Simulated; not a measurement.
The numbers below are computed, except where a source is named.
Numerical settings for the bohrium ion Bh+, [Rn] 5f14 6d4 7s2. Code: a radial shooting solver on a logarithmic mesh with Libxc functionals. Model: Dirac Kohn-Sham, PBEsol, spin-unpolarised, spherical densities, finite nucleus; open shells fill j = l - 1/2 first; Fermi nuclear charge, rms radius 5.97 fm (estimated from 0.836 A^(1/3) + 0.57 fm). The defaults (mesh step 0.008 in ln r, mesh end at 40 bohr or more with all orbitals vanishing there, Anderson mixing 0.5 over 9 steps, residual threshold near 1e-9 with the energy settled to 1e-9 hartree or 1e-11 of itself, here a cap of 53 iterations) give E = -41782.993 hartree and 6d3/2 at -13.638 eV in 15 iterations. Times are rough (one thread of a shared host). Changes against that run (0 stands for a change within the tolerance of the run):

| setting | iterations | converged | E (mhartree) | e(6d3/2) (meV) | CPU (s) |
|---|---|---|---|---|---|
| mesh step in ln r 0.003 | 15 | yes | 0 | 0 | 0.56 |
| mesh step in ln r 0.2 | 4 | no | diverged | - | 0.01 |
| mesh step in ln r 0.08 | 2 | no | diverged | - | 0.02 |
| mesh end (bohr) 2 | 14 | level above zero | +1.95e+04 | +7.57e+04 | 0.16 |
| mesh end (bohr) 1 | 14 | level above zero | +4.73e+05 | +9.33e+05 | 0.14 |
| residual threshold 1e-13 | 23 | yes | 0 | 0 | 0.28 |
| residual threshold 0.1 | 9 | yes | 0 | +1.73 | 0.17 |
| mixing 1 | 13 | yes | 0 | 0 | 0.2 |
| linear mixing, mixing 0.5 | 30 | yes | 0 | 0 | 0.34 |
| linear mixing, mixing 0.05 | 53 | no | +11.3 | -367 | 0.67 |
| mixing history 3 | 17 | yes | 0 | 0 | 0.24 |
| iteration cap 8 | 8 | no | 0 | +1.73 | 0.13 |

Settled on a wrong energy, with an occupied level pushed above zero by the early mesh end: mesh end (bohr) 2 (+19.5 hartree); mesh end (bohr) 1 (+473 hartree). Apart from these: no run marked as converged misses the energy by more than 1 mhartree. A mesh that ends early acts as a hard wall.

Hardware for the timed runs behind this: one thread of Arm Neoverse V1. The machines were shared with other jobs.
